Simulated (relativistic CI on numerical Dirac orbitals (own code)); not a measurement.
# Ra XXXVII: sensitivity of the levels to the model

Base calculation: Dirac-Coulomb-Breit CI, KLI orbitals optimised for each configuration, model QED (radiative potential, 1s self-energy scaled to tabulated hydrogen-like ionisation energies), unscaled Slater integrals.

CI space (outside the closed core [Ar] 3d10): 4s2 4p6 4d10 4f6, 4s2 4p6 4d9 4f7, 4s2 4p6 4d10 4f5 5s, 4s2 4p6 4d10 4f5 5p, 4s2 4p6 4d10 4f4 5s2, 4s2 4p5 4d10 4f7, 4s2 4p6 4d10 4f4 5s 5p, 4s2 4p6 4d10 4f5 6p, 4p6 4d10 4f8. Levels of other configurations are missing.

Variants: (1) one mean potential for all configurations. Shifts of the energy above 4s2 4p6 4d10 4f6 5D_0, in cm⁻¹, for the lowest level and the first level of each name with at least 55 % of one term (blank where a level changes its place among those of its configuration and J or its character, or is not in the variant):

```
                 Level      Base    Δ(1)
 4s2 4p6 4d10 4f6 5D_0       0.0     0.0
 4s2 4p6 4d10 4f6 7F_3  103600.9  -388.7
 4s2 4p6 4d10 4f6 7F_0  123555.3  -435.7
4s2 4p6 4d10 4f6 3O_11  275327.5  -481.2
4s2 4p6 4d10 4f6 3O_12  280305.7  -481.8
```

At this charge energies of transitions that change n are usually good to better than 1 %, and those within a shell (Δn = 0) to a few per cent. Terms inside the open d or f shell come out 10 to 20 % too wide with unscaled integrals.

Ionisation energy from the two ground configurations alone: base 1527.91 eV. The NIST ASD value (theoretical) is 1530 eV.

LS names give the leading component of a level, which can be under half, so a name can repeat, a term be missing and a line seem to break the LS rules.

Of two timed runs behind this, the shorter needed 10 s of wall time and the longer 11 s, on one thread (processor not recorded).
